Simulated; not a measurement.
Species: Pb12+. Configuration: [Xe] 4f13 5d3 (not the ground configuration). Calculated with a radial shooting solver on a logarithmic mesh with Libxc functionals: scalar-relativistic Kohn-Sham, PBEsol, spin-polarised, spherical densities, finite nucleus; open shells are filled with parallel spins first (spin-orbit coupling, left out, can overturn this in heavy ions); Fermi nuclear charge, rms radius 5.5012 fm.

Normalised radial functions P(r) = r R(r), r in bohr:

```
   r/bohr * 4f up, o 5s up (the largest magnitude, 1.55, reaches the edge; | marks zero, & curves that meet)
 0.002753                             *  o
  0.00414                             *   o
 0.006225                             *   o
 0.009362                             *   o
  0.01408                             * o
  0.02117                            o*
  0.03184                        o    *
  0.04826                       o     |*
  0.07258                            o| *
   0.1091                             |      *o
   0.1641                             |     o       *
   0.2468                    o        |                       *
   0.3712                   o         |                          *
   0.5582                             |             o     *
   0.8461                             |        *             o
    1.272                             | *       o
    1.913                             *o
    2.877                             &
```

4f up: eigenvalue -365.36 eV, 0 radial nodes, <r> = 0.441 bohr, 90 % of the charge inside 0.695 bohr. 5s up: eigenvalue -358.67 eV, 4 radial nodes at r = 0.0187, 0.0755, 0.195, 0.448 bohr, <r> = 0.816 bohr, 90 % of the charge inside 1.15 bohr.

The calculation behind this took 0.19 s of wall time on one thread (processor not recorded).
